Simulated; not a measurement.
Fe(1,2-C2B9H11)(CO)3 (C₅H₁₁B₉FeO₃). Total charge 0; triplet. Geometry PBE-D4/def2-SVP; atoms count from 1.

```xyz
29

Fe    0.234   -1.419    0.935
C     0.125   -0.705   -1.256
B     0.903    0.627    0.985
B    -0.265    2.009   -1.291
B     1.284    1.593   -0.479
B     0.775    0.722   -1.938
B    -1.568    1.278   -0.315
C     1.343   -0.085   -0.533
B    -0.970    0.439   -1.789
B    -0.893    0.500    1.131
B    -1.307   -0.530   -0.303
B    -0.166    2.002    0.486
H     0.286   -1.612   -1.854
H     1.751    0.797    1.833
H    -0.417    3.020   -1.935
H     2.320    2.210   -0.482
H     1.408    0.645   -2.960
H    -2.686    1.739   -0.314
H     2.319   -0.573   -0.665
H    -1.641    0.192   -2.760
H    -1.545    0.531    2.152
H    -2.250   -1.258   -0.512
H    -0.194    3.025    1.130
C     0.686   -1.344    2.688
O     0.930   -1.255    3.812
C     1.224   -3.067    0.408
O     1.653   -4.120    0.620
C    -1.204   -2.387    1.428
O    -2.134   -2.975    1.781
```

Single mean-field runs in def2-TZVP are fitted with def2-universal-jkfit. At PBE0-D4/def2-TZVP a singlet of charge 0 lies 1.78 eV below the triplet, each at its own geometry.

Q: Estimate the Mulliken populations from the PBE0/def2-TZVP orbitals of the program.

A: 
```
atom  charge (e)  spin (α − β)  d electrons
 Fe1       -0.09          1.87         6.85
  C2        0.10          0.01            –
  B3       -0.20          0.00            –
  B4       -0.18          0.00            –
  B5       -0.03          0.00            –
  B6        0.02          0.05            –
  B7       -0.13          0.01            –
  C8        0.06         -0.02            –
  B9       -0.03          0.01            –
 B10        0.08          0.04            –
 B11       -0.16          0.00            –
 B12       -0.14          0.01            –
 H13        0.16          0.00            –
 H14        0.02          0.00            –
 H15        0.02          0.00            –
 H16        0.03          0.00            –
 H17        0.05          0.00            –
 H18        0.02          0.00            –
 H19        0.15          0.00            –
 H20        0.03          0.00            –
 H21        0.01          0.00            –
 H22        0.02          0.00            –
 H23        0.02          0.00            –
 C24        0.13         -0.04            –
 O25       -0.05          0.00            –
 C26        0.02          0.08            –
 O27       -0.03          0.06            –
 C28        0.15         -0.04            –
 O29       -0.06         -0.03            –
```
Mulliken values depend strongly on the basis.

Q: Where does the spin sit?

A: Summed by element: Fe 1.87, C -0.02, B 0.12, H -0.01, O 0.03, of 2 unpaired in all. Largest on single atoms: Fe1 1.87, C26 0.08, O27 0.06.

Q: And the Mayer bond orders between heavy atoms (over 0.3)?

A: Fe1–B3 0.50 (2.15 Å); Fe1–B10 0.39 (2.23 Å); Fe1–B11 0.50 (2.17 Å); Fe1–C24 0.86 (1.81 Å); Fe1–C26 0.68 (1.99 Å); Fe1–C28 0.89 (1.80 Å); C2–B6 0.48 (1.71 Å); C2–C8 0.97 (1.55 Å); C2–B9 0.60 (1.67 Å); C2–B11 0.54 (1.73 Å); B3–B5 0.47 (1.79 Å); B3–C8 0.55 (1.73 Å); B3–B10 0.47 (1.81 Å); B3–B12 0.59 (1.81 Å); B4–B5 0.55 (1.80 Å); B4–B6 0.60 (1.78 Å); B4–B7 0.59 (1.78 Å); B4–B9 0.56 (1.79 Å); B4–B12 0.60 (1.78 Å); B5–B6 0.50 (1.77 Å); B5–C8 0.59 (1.68 Å); B5–B12 0.56 (1.79 Å); B6–C8 0.48 (1.72 Å); B6–B9 0.50 (1.77 Å); B7–B9 0.55 (1.80 Å); B7–B10 0.60 (1.78 Å); B7–B11 0.57 (1.83 Å); B7–B12 0.56 (1.77 Å); B9–B11 0.45 (1.81 Å); B10–B11 0.48 (1.81 Å); B10–B12 0.58 (1.79 Å); C24–O25 2.34 (1.15 Å); C26–O27 2.36 (1.16 Å); C28–O29 2.33 (1.16 Å).
